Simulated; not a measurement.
The numbers below are computed, except where a source is named.
Lr2+, 101 electrons, occupied as [Rn] 5f14 7s1.

Level of theory: scalar-relativistic Kohn-Sham, PBE, spin-unpolarised, spherical densities, point nucleus (a radial shooting solver on a logarithmic mesh with Libxc functionals).

Energy parts (eV):
total: -1021747.50
kinetic: 1280316.33
electron-nucleus: -2657921.96
Hartree: 371704.61
exchange-correlation: -15846.47

Orbitals (lengths in bohr, moments of r in powers of bohr; r(max) is where P^2 peaks; r(90%) holds 90 % of the orbital's charge):
orbital  occ.  eigenvalue (eV)      <r^2>    r(max)  r(90%)      <r>
1s          2        -154367.6  0.0001855  0.006451  0.0214  0.01138
2s          2        -30216.50   0.002731   0.04001  0.0751  0.04776
2p          6        -23843.23   0.002641   0.03566  0.0761  0.04634
3s          2        -7903.783    0.01760    0.1145   0.182   0.1238
3p          6        -6181.308    0.02000    0.1206   0.196   0.1312
3d         10        -4963.155    0.01686   0.09921   0.186   0.1202
4s          2        -2152.459    0.07943    0.2538   0.379   0.2653
4p          6        -1593.844    0.09657    0.2777   0.420   0.2917
4d         10        -1129.502     0.1042    0.2801   0.444   0.3012
4f         14        -669.0990    0.09723    0.2385   0.443   0.2897
5s          2        -516.1895     0.3191    0.5133   0.752   0.5343
5p          6        -335.7960     0.4183    0.5789   0.866   0.6104
5d         10        -174.5168     0.5596    0.6430    1.02   0.7021
6s          2         -87.6121      1.527     1.069    1.66    1.169
6p          6         -46.1712      2.516     1.314    2.16    1.495
5f         14         -28.2230      1.181    0.7625    1.56   0.9862
7s          1         -18.2775      9.938     2.659    4.28    2.984

The highest occupied level is 7s at -18.278 eV. For comparison, the ionisation energy in NIST's Atomic Spectra Database is 21.80 eV (theoretical). In exact Kohn-Sham theory the highest level is minus the ionisation energy, but local and semilocal functionals leave it too shallow, through self-interaction and a potential that decays too fast; potentials with the right tail come closer. Summed over all electrons, <r^2> = 56.86 bohr^2, which gives a Langevin (diamagnetic) susceptibility term of -45 x 10^-6 cm^3/mol.

Beside tabulated values, note that spin-unpolarised runs miss the spin-polarisation part of the exchange energy of open shells, and scalar-relativistic runs lack spin-orbit coupling.

The calculation behind this took 5.9 s (wall time) on one thread (processor not recorded).
